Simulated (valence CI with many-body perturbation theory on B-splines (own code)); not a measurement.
Results of a calculation; reference values are marked as such.
# Sensitivity of CI+MBPT for Rh32+

Level of theory: configuration interaction combined with many-body perturbation theory (CI+MBPT): three valence electrons over a frozen Dirac-Fock core [Ne], radial functions for each j: 6 s, 6 p, 5 d, 3 f, 1 g, with the one-electron correlation potential Σ1, the two-electron term Σ2, the three-electron term Σ3, Breit, model QED; selected CI, second order for the rest, scaled by the run's own slope (own B-spline code, finite nucleus).

The last digits are not significant, and no measured levels were compared; by estimate large intervals hold to a few tenths of a per cent, small ones and those within an open d or f shell to about a per cent.

The reference run has the lowest level (3s^2 3p1/2) J=1/2 and an ionisation energy of 1921.65 eV. Its largest variational space holds 2878 state functions.

Levels are named by their leading jj configuration (3d3/2^4 stands for four electrons in 3d with j = 3/2), which in mixed levels can hold well under half, so a name can repeat and another be missing. Letters in brackets count levels of one name in rising energy.

Changed runs:
A. averaging of valence orbitals over low configurations on → off; three-electron term on → off
B. size limit of the variational space 10000 → 3000; second order for the rest on → off; screening of Σ1 on → off
C. screening of Σ1 on → off
D. closed core [Ne] → [Ne] 3s1 (bad on purpose)

Excitation energies of the reference run in cm⁻¹, and shifts in cm⁻¹:

| Level | Reference | A | B | C |
| --- | --- | --- | --- | --- |
| (3s^2 3p3/2) J=3/2 | 282937 | -6.6 | +2.8 | +2.8 |
| (3s 3p1/2^2) J=1/2 | 606946 | -121 | -26 | -26 |
| (3s 3p1/2 3p3/2) J=3/2 [a] | 798133 | -176 | -24 | -24 |
| (3s 3p1/2 3p3/2) J=5/2 | 862832 | -147 | -22 | -22 |
| (3s 3p1/2 3p3/2) J=3/2 [b] | 963269 | -109 | -17 | -17 |
| (3s 3p1/2 3p3/2) J=1/2 | 1035190 | +23 | -23 | -24 |
| (3s 3p3/2^2) J=5/2 | 1115860 | -153 | -12 | -12 |
| (3s^2 3d3/2) J=3/2 | 1258860 | +216 | +11 | +11 |
| (3s 3p3/2^2) J=1/2 | 1320270 | +58 | -20 | -20 |
| (3s^2 3d5/2) J=5/2 | 1350920 | +361 | +25 | +24 |
| (3s 3p3/2^2) J=3/2 | 1364290 | +140 | -12 | -12 |
| (3p1/2^2 3p3/2) J=3/2 | 1608880 | -252 | -40 | -40 |
| Ionisation energy (eV) | 1921.65 | +0.06 | +0.011 | +0.011 |

Run D: It gave no result: the perturbation theory needs a core of closed shells. The program said: "the core must hold closed shells only".

Time and hardware: 4 of the runs behind this needed 6.1 to 7.7 s of wall time each, on one thread of Intel Xeon 6975P-C (Granite Rapids). The hosts were shared, so the times are rough.
